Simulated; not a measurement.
Consider the hydrogenolysis of a B–N bond: `CB(N)Cl` + H₂ → `CBCl` + NH₃.

Program: an electronic-structure code. Geometries: PBE0-D4/def2-TZVP. ΔE: electronic, gas phase. CCSD(T)/CBS adds triple-zeta CCSD(T) − MP2 to the extrapolated MP2 energy (def2 sets, frozen cores). This one scheme is used for every species. DFT in def2-TZVPP. Each species was taken in one conformer, which may not be the lowest.

`CB(N)Cl`:

Z-matrix (Å, degrees):
```
C
B 1 1.563
H 1 1.094 2 110.4
H 1 1.093 2 113.2 3 -121.5
H 1 1.094 2 110.4 3 117.0
N 2 1.389 1 124.0 3 121.5
Cl 2 1.786 1 119.1 3 -58.5
H 6 1.005 2 123.0 1 180.0
H 6 1.005 2 122.4 1 0.0
```

H₂:

Z-matrix (Å, degrees):
```
H
H 1 0.746
```

`CBCl`:

Z-matrix (Å, degrees):
```
C
B 1 1.548
H 1 1.097 2 109.5
H 1 1.090 2 114.9 3 123.3
H 1 1.097 2 108.9 3 -114.1
Cl 2 1.750 1 121.7 3 -125.1
H 2 1.194 1 122.7 3 55.2
```

NH₃:

```xyz
4

N     0.142    0.240    0.043
H     0.714   -0.575    0.230
H    -0.673    0.174    0.640
H    -0.183    0.162   -0.913
```

CCSD(T)/CBS gives +109.5 kJ/mol.

Problem. Another level gave +124.3 kJ/mol. Which?
A. r2SCAN0-D4/def2-TZVPP
B. LDA (SPW92)/def2-TZVPP
C. CAM-B3LYP/def2-TZVPP
D. BHLYP/def2-TZVPP

Solution. B. LDA (SPW92) 124.3, r2SCAN0-D4 113.7, BHLYP 104.1, CAM-B3LYP 108.7 kJ/mol.

Largest T1 diagnostic among the species: 0.011.

The D4 term adds +7.7 kJ/mol with B3LYP and +4.1 kJ/mol with PBE0; it sums over pairs of atoms, weighted by their polarisabilities, and B3LYP, whose exchange is more repulsive, gets the larger term. Leaving LDA and LC-ωPBE aside and taking each functional with its dispersion term where it has one, the values, not all of them listed here, spread over 7.5 kJ/mol, from B2PLYP to revPBE-D4. LDA lies +15.9 kJ/mol from PBE without D4.

B3LYP here is the variant with VWN-RPA as its local correlation; programs differ in this.

CCSD(T)/CBS has its own doubt, a few kJ/mol and more with outer-core shells, so smaller differences from it don't rank the levels.

Wall times of runs on species here (2 to 9 atoms): revPBE-D4/def2-TZVPP single point (4 runs), 0.1 to 1.6 s each; LC-wPBE/def2-TZVPP single point (2 runs), 0.75 to 2.1 s each; PBE0-D4/def2-TZVP relaxation (4 runs), 0.15 to 18 s each; PBE0-D4/def2-TZVP vibrational analysis (4 runs), 0.15 to 91 s each. They ran on 2 threads of AMD EPYC 7R13 (where recorded). Some hosts were shared, so the times are rough. The program was a development build.
